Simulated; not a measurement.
Cd IV, 45 electrons, occupied as [Kr] 4d9.

Calculated with a radial shooting solver on a logarithmic mesh with Libxc functionals: Dirac Kohn-Sham, PBEsol, spin-unpolarised, spherical densities, point nucleus; open shells fill j = l - 1/2 first.

Energy parts (eV):
part                       energy
total                 -152140.911
kinetic                159533.524
electron-nucleus      -367619.861
Hartree                 60054.474
exchange-correlation    -4109.048

Orbitals (lengths in bohr, moments of r in powers of bohr; <r^-3> diverges for s and p1/2):
1s1/2: occ. 2; eigenvalue (eV) -26531.24; <r^2> 0.001250; small-component weight 3.10e-02
2s1/2: occ. 2; eigenvalue (eV) -3968.758; <r^2> 0.02039; small-component weight 6.50e-03
2p1/2: occ. 2; eigenvalue (eV) -3697.717; <r^2> 0.01521; small-component weight 6.52e-03
2p3/2: occ. 4; eigenvalue (eV) -3505.413; <r^2> 0.01652; <r^-3> 3748; small-component weight 6.25e-03
3s1/2: occ. 2; eigenvalue (eV) -768.7369; <r^2> 0.1470; small-component weight 1.85e-03
3p1/2: occ. 2; eigenvalue (eV) -660.1254; <r^2> 0.1421; small-component weight 1.79e-03
3p3/2: occ. 4; eigenvalue (eV) -625.7761; <r^2> 0.1510; <r^-3> 681.3; small-component weight 1.72e-03
3d3/2: occ. 4; eigenvalue (eV) -433.4213; <r^2> 0.1318; <r^-3> 105.5; small-component weight 1.60e-03
3d5/2: occ. 6; eigenvalue (eV) -426.4379; <r^2> 0.1345; <r^-3> 99.07; small-component weight 1.58e-03
4s1/2: occ. 2; eigenvalue (eV) -141.2002; <r^2> 0.8687; small-component weight 4.82e-04
4p1/2: occ. 2; eigenvalue (eV) -106.1991; <r^2> 0.9940; small-component weight 4.25e-04
4p3/2: occ. 4; eigenvalue (eV) -100.2713; <r^2> 1.058; <r^-3> 117.5; small-component weight 4.03e-04
4d3/2: occ. 4; eigenvalue (eV) -46.2387; <r^2> 1.673; <r^-3> 12.03; small-component weight 2.68e-04
4d5/2: occ. 5; eigenvalue (eV) -45.4633; <r^2> 1.712; <r^-3> 11.18; small-component weight 2.62e-04

The highest occupied level is 4d5/2 at -45.463 eV. Summed over all electrons, <r^2> = 25.87 bohr^2, which gives a Langevin (diamagnetic) susceptibility term of -20.5 x 10^-6 cm^3/mol.

The calculation behind this needed 0.16 s (wall time) on one thread (processor not recorded).
